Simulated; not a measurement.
Reactions of `[CH3][Sn]([SH])([Cl])[Cl]`.

Gas-phase electronic energies from the program, PBE0-D4/def2-TZVP geometries. CCSD(T)/CBS is the MP2 limit (def2-TZVPP, def2-QZVPP) plus CCSD(T) − MP2 in def2-TZVPP, frozen cores. This one scheme is used for every species, atoms too. For atomizations the MP2-based limit and the directly extrapolated one differ by several kJ/mol either way, and by 10 to 25 for some Ge, Se and Sn compounds, so smaller differences from it don't rank the levels. Double bonds are as drawn, so ΔE can hold a change between cis and trans. Open shells (•) are unrestricted, without spin–orbit coupling. Spin–orbit coupling would lower the free atoms: a little for C, Cl, S; strongly for Sn. Elements past krypton have def2 core potentials. Bonds to Ga, Sn are less sure, by a few kJ/mol each and by 10 to 20 or more in all where they break to atoms, as the def2 sets lack core-valence functions. Scalar relativity is left out up to krypton. Each species was taken in one conformer, which may not be the lowest.

Task: Order these by ΔE at CCSD(T)/CBS, lowest first. (Estimate.)
A. `[CH3][Sn]([SH])([Cl])[Cl]` → C• + 2 Cl• + 4 H• + S• + Sn•
B. `[CH3][Sn]([SH])([Cl])[Cl]` + `[OH][Ga]([F])[Cl]` → `[CH3][Sn]([Cl])([Cl])[Cl]` + `[OH][Ga]([F])[SH]`
C. `[CH3][Sn]([SH])([Cl])[Cl]` + ethanol → `CC[O][Sn]([CH3])([Cl])[Cl]` + H₂S
D. `[CH3][Sn]([SH])([Cl])[Cl]` + `B/C=C(\F)Cl` → `[SH][Sn]([Cl])([Cl])[Cl]` + `B/C=C(/C)F`
E. `[CH3][Sn]([SH])([Cl])[Cl]` → `C[S][SnH]([Cl])[Cl]`
F. `[CH3][Sn]([SH])([Cl])[Cl]` + CH₃OH → `C[O][Sn]([SH])([Cl])[Cl]` + CH₄
G. `[CH3][Sn]([SH])([Cl])[Cl]` + `C/N=C(\C)O` → `[CH3][Sn]([OH])([Cl])[Cl]` + `C/N=C(\C)S`
H. `[CH3][Sn]([SH])([Cl])[Cl]` + HCl → `[SH][Sn]([Cl])([Cl])[Cl]` + CH₄

Result: D (-119.3 kJ/mol), H (-82.5 kJ/mol), F (-27.9 kJ/mol), B (-8.6 kJ/mol), C (+28.9 kJ/mol), G (+48.4 kJ/mol), E (+56.6 kJ/mol), A (+2870.2 kJ/mol).

Largest T1 diagnostic: 0.014, for `[OH][Ga]([F])[SH]`.

Wall times of runs on species here (2 to 15 atoms): PBE0-D4/def2-TZVPP single point (18 runs), 0.2 to 6.5 s each on 2 to 4 threads, plus one NVIDIA H100 GPU for 2 of the runs; PBE0-D4/def2-TZVP vibrational analysis (14 runs), 1.5 s to 3.1 min each on 2 to 4 threads, plus one NVIDIA H100 GPU for one of the runs. They ran on various AMD EPYC, Arm Neoverse and Intel Xeon processors (where recorded). Some hosts and some GPUs were shared, so the times are rough. The program was a development build.
